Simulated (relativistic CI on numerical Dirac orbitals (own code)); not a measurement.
Inner-shell lines of Es LXIV

Calculated at this level of theory: Dirac-Coulomb-Breit CI, KLI orbitals optimised for each configuration, model QED (radiative potential, 1s self-energy scaled to tabulated hydrogen-like ionisation energies), unscaled Slater integrals (own radial code, finite nucleus).

Configuration list (outside the closed core [Ar] 4s2 4p6): 3d10, 3d9.4f, 3d9.5p, 3d9.5f. Levels of other configurations are missing.

The table holds the strongest lines. The upper levels have an inner-shell vacancy. Auger decay, open to those above the ionisation limit, is not computed, and radiative decays to configurations outside the model are missing too. Absolute energies can be off by a few tenths of a per cent, so close lines can change order. LS names give the leading component, which can be well under half, for lower levels too. Brackets number the levels in order of energy.

| E (eV) | Upper | Lower | A (s⁻¹) | gA (s⁻¹) |
| --- | --- | --- | --- | --- |
| 4219.0 | 3d9.4f 3P°_1 [3] | 3d10 1S_0 [1] | 1.66e+12 | 4.97e+12 |
| 4287.7 | 3d9.4f 1P°_1 [13] | 3d10 1S_0 [1] | 9.60e+14 | 2.88e+15 |
| 4515.8 | 3d9.4f 1P°_1 [19] | 3d10 1S_0 [1] | 1.25e+15 | 3.75e+15 |
| 5378.3 | 3d9.5p 1P°_1 [26] | 3d10 1S_0 [1] | 1.26e+13 | 3.78e+13 |
| 5433.8 | 3d9.5p 3D°_1 [29] | 3d10 1S_0 [1] | 1.39e+13 | 4.16e+13 |
| 5638.1 | 3d9.5p 3P°_1 [31] | 3d10 1S_0 [1] | 2.26e+12 | 6.78e+12 |
| 5673.0 | 3d9.5f 3P°_1 [35] | 3d10 1S_0 [1] | 1.08e+12 | 3.23e+12 |
| 5703.9 | 3d9.5f 1P°_1 [45] | 3d10 1S_0 [1] | 4.99e+14 | 1.50e+15 |
| 5946.9 | 3d9.5f 1P°_1 [49] | 3d10 1S_0 [1] | 4.48e+14 | 1.34e+15 |

Cost: the run behind this took 0.18 s on one thread (processor not recorded).
